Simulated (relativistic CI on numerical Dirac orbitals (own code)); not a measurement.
# Electric-dipole lines of Bk¹⁹⁺

Method of calculation: Dirac-Coulomb-Breit CI, KLI orbitals optimised for each configuration, a model potential for QED, unscaled Slater integrals (own radial code, finite nucleus).

Configurations in the expansion (outside the closed core [Kr] 4d10 4f14): 5s²5p⁶5d¹⁰, 5s²5p⁶5d⁹5f, 5s²5p⁶5d⁹6s, 5s²5p⁶5d⁹5g, 5s²5p⁶5d⁹6p, 5s²5p⁵5d¹⁰5f, 5s²5p⁶5d⁹6d, 5s²5p⁵5d¹⁰5g, 5s5p⁶5d¹⁰5f. Double excitations out of closed p, d and f shells are left out; levels of such configurations are missing from the list, as are those of other unlisted configurations, and high levels can miss mixing partners.

```csv
λ vac (nm),Lower,Upper,A (s⁻¹),log gf,S velocity/length
6.0021,5s²5p⁶5d⁹5f ³H°4 [19],5s²5p⁵5d¹⁰5f ³G3 [84],1.42e+12,0.73,0.97
6.0050,5s²5p⁶5d⁹5f ¹H°5 [23],5s²5p⁵5d¹⁰5f ³G4 [87],1.39e+12,0.83,0.96
7.0954,5s²5p⁶5d¹⁰ ¹S0 [1],5s²5p⁶5d⁹5f ¹P°1 [33],7.27e+12,1.22,0.64
8.7602,5s²5p⁶5d⁹5f ³P°1 [7],5s²5p⁵5d¹⁰5f ³D1 [74],6.88e+11,0.38,0.75
8.7944,5s²5p⁶5d⁹5f ³H°6 [10],5s²5p⁵5d¹⁰5f ³G5 [80],2.18e+11,0.44,0.93
8.8902,5s²5p⁶5d⁹5f ³D°2 [8],5s²5p⁵5d¹⁰5f ³D2 [75],5.01e+11,0.47,0.76
8.9317,5s²5p⁶5d⁹5f ³F°4 [14],5s²5p⁵5d¹⁰5f ³F4 [82],3.27e+11,0.55,0.77
8.9684,5s²5p⁶5d⁹5f ³G°4 [12],5s²5p⁵5d¹⁰5f ³F3 [77],3.75e+11,0.50,0.88
9.0012,5s²5p⁶5d⁹5f ³G°5 [15],5s²5p⁵5d¹⁰5f ³F4 [82],4.06e+11,0.65,0.88
9.0682,5s²5p⁶5d⁹5f ³H°5 [9],5s²5p⁵5d¹⁰5f ³G4 [69],4.42e+11,0.69,0.92
9.1105,5s²5p⁶5d⁹5f ³H°6 [10],5s²5p⁵5d¹⁰5f ³G5 [70],3.39e+11,0.67,0.94
9.9109,5s²5p⁶5d⁹5f ³H°4 [19],5s²5p⁶5d⁹5g ³I5 [71],6.59e+11,1.03,0.97
9.9287,5s²5p⁶5d⁹5f ³G°3 [24],5s²5p⁶5d⁹5g ³H4 [79],5.01e+11,0.82,0.92
9.9433,5s²5p⁶5d⁹5f ³H°5 [9],5s²5p⁶5d⁹5g ³I6 [62],6.39e+11,1.09,0.99
9.9528,5s²5p⁶5d⁹5f ³G°4 [12],5s²5p⁶5d⁹5g ¹H5 [64],4.47e+11,0.86,0.97
10.011,5s²5p⁶5d⁹5f ³G°4 [26],5s²5p⁵5d¹⁰5f ³G5 [80],4.92e+11,0.91,0.89
10.089,5s²5p⁶5d⁹5f ³F°3 [11],5s²5p⁶5d⁹5g ³G4 [61],2.94e+11,0.61,0.97
10.106,5s²5p⁶5d⁹5f ³H°6 [10],5s²5p⁶5d⁹5g ³I7 [59],6.40e+11,1.17,0.99
10.151,5s²5p⁶5d⁹5f ¹H°5 [23],5s²5p⁶5d⁹5g ¹I6 [72],6.45e+11,1.11,0.97
10.187,5s²5p⁶5d⁹5f ³G°5 [15],5s²5p⁶5d⁹5g ³H6 [66],5.75e+11,1.07,0.96
10.257,5s²5p⁶5d⁹5f ¹F°3 [16],5s²5p⁶5d⁹5g ¹G4 [65],3.96e+11,0.75,0.94
10.272,5s²5p⁶5d⁹5f ³F°4 [14],5s²5p⁶5d⁹5g ³G5 [63],3.15e+11,0.74,0.96
16.983,5s²5p⁶5d⁹6p ³F°3 [20],5s²5p⁶5d⁹6d ³G4 [39],1.69e+11,0.82,1.02
20.695,5s²5p⁶5d⁹6s ³D3 [2],5s²5p⁶5d⁹6p ³D°3 [32],5.06e+10,0.36,0.99
21.058,5s²5p⁶5d⁹6s ¹D2 [3],5s²5p⁶5d⁹6p ³D°3 [32],3.57e+10,0.22,1.02
21.380,5s²5p⁶5d⁹6s ³D3 [2],5s²5p⁶5d⁹6p ³F°4 [29],8.27e+10,0.71,1.00
21.441,5s²5p⁶5d⁹6s ³D2 [6],5s²5p⁶5d⁹6p ³F°3 [35],8.12e+10,0.59,1.01
21.455,5s²5p⁶5d⁹6s ¹D2 [3],5s²5p⁶5d⁹6p ¹D°2 [31],6.57e+10,0.36,1.01
24.414,5s²5p⁶5d⁹6p ³F°4 [29],5s²5p⁶5d⁹6d ³G5 [43],8.72e+10,0.93,0.99
24.446,5s²5p⁶5d⁹6p ³F°3 [35],5s²5p⁶5d⁹6d ³G4 [52],8.69e+10,0.85,0.99
```

Terms are leading LS components. Brackets give the number of a level in order of energy, since labels repeat. The list gives strong lines, with weight on those to low levels. Levels whose partners in the same complex of configurations lie outside the list can be far off, and so can their lines. Rates are taken at the computed energies, electric ones in the length gauge. A velocity-to-length ratio far from 1 marks an uncertain rate.

At this charge energies of transitions that change n are usually good to better than 1 %, and those within a shell (Δn = 0) to a few per cent.

LS names give the leading component of a level, which can be under half, so a name can repeat, a term be missing and a line seem to break the LS rules.

The run behind this took 0.77 s of wall time on one thread of Arm Neoverse V2. The host was shared, so the time is rough.
